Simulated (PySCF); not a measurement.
## Vertical excitation energies

Species: RuCp(CO)2(SiMe3), C10H14O2RuSi (singlet state).
SMILES: `C[Si](C)(C)[Ru+]1234(<-[C-]#[O+])(<-[C-]#[O+])<-[cH]5[cH]->1[cH]->2[cH-]->3[cH]->45`

Level of theory: TDDFT PBE0/def2-SVPD, vertical, gas phase, core orbitals frozen in the response, def2 core potentials past Kr in PySCF. Isolated species at its PBE0-D3(BJ)/def2-SVP geometry, gas phase. Spin–orbit coupling is left out.

| state | E (eV) | E (kJ/mol) | λ (nm) | f | \|μ\| (D) | main configurations (H = HOMO, L = LUMO) |
| --- | --- | --- | --- | --- | --- | --- |
| S1 | 4.25 | 410 | 291.5 | 0.0002 | 0.11 | H→L (93%) |
| S2 | 4.71 | 454 | 263.3 | 0.0003 | 0.12 | H-1→L (75%), H→L+1 (11%) |
| S3 | 4.89 | 472 | 253.5 | 0.062 | 1.83 | H→L+1 (65%), H-2→L+1 (14%), H-1→L (8%) |
| S4 | 5.02 | 484 | 246.9 | 0.0084 | 0.67 | H-1→L+1 (52%), H-2→L (32%) |
| S5 | 5.18 | 499 | 239.6 | 0.0006 | 0.18 | H→L+2 (52%), H-2→L (11%), H→L+3 (9%) |
| S6 | 5.18 | 500 | 239.4 | 0.0003 | 0.12 | H-2→L (46%), H-1→L+1 (28%), H→L+2 (12%) |
| S7 | 5.32 | 514 | 232.9 | 0.0012 | 0.25 | H-3→L (44%), H→L+3 (31%) |
| S8 | 5.41 | 522 | 229.1 | 0.0013 | 0.25 | H→L+5 (64%), H-1→L+2 (12%) |
| S9 | 5.42 | 523 | 228.9 | 0.063 | 1.75 | H-2→L+1 (72%), H→L+1 (13%) |

Triplets, Tamm–Dancoff:

```csv
state,E (eV),λ (nm),"main configurations (H = HOMO, L = LUMO)"
T1,3.96,313.0,H→L (85%)
T2,4.11,301.8,H→L+1 (82%)
T3,4.27,290.1,H-1→L (80%)
T4,4.51,275.2,"H-1→L+1 (58%), H→L+3 (17%)"
```

The lowest singlet lies at 4.25 eV (291 nm, ultraviolet) and is dark (f under 0.0005); its leading configuration is HOMO→LUMO (93%). The largest oscillator strength of a single state is 0.063. S5/S6 and S8/S9 lie within about 0.01 eV of each other in each set. For S1 the Löwdin share of ruthenium is 28% in HOMO and 26% in LUMO. Orbital energies (eV): HOMO-3 -7.92, HOMO-2 -7.49, HOMO-1 -7.21, HOMO -6.58, LUMO -0.79, LUMO+1 -0.40, LUMO+2 0.05. Of the 9 states listed, 2 reach f = 0.01 and 3 stay under 0.0005. Orbitals of the list HOMO-3 to LUMO+2 that lie within 0.01 eV of each other are written together with a slash and their weights summed (≥ marks a lower bound); for degenerate orbitals outside that list single weights are arbitrary. Only the lowest 10 singlets were computed, as vertical energies without vibronic structure. The highest level found (5.72 eV, f 0.015 so far) is left out, since the window may have cut off a degenerate partner.

The TDDFT PBE0/def2-SVPD run behind this (28 atoms in its input) took 6.1 min (wall time) on 2 threads of Intel Xeon Platinum 8259CL, with a peak memory of 3.4 GiB. The host was shared with other jobs.
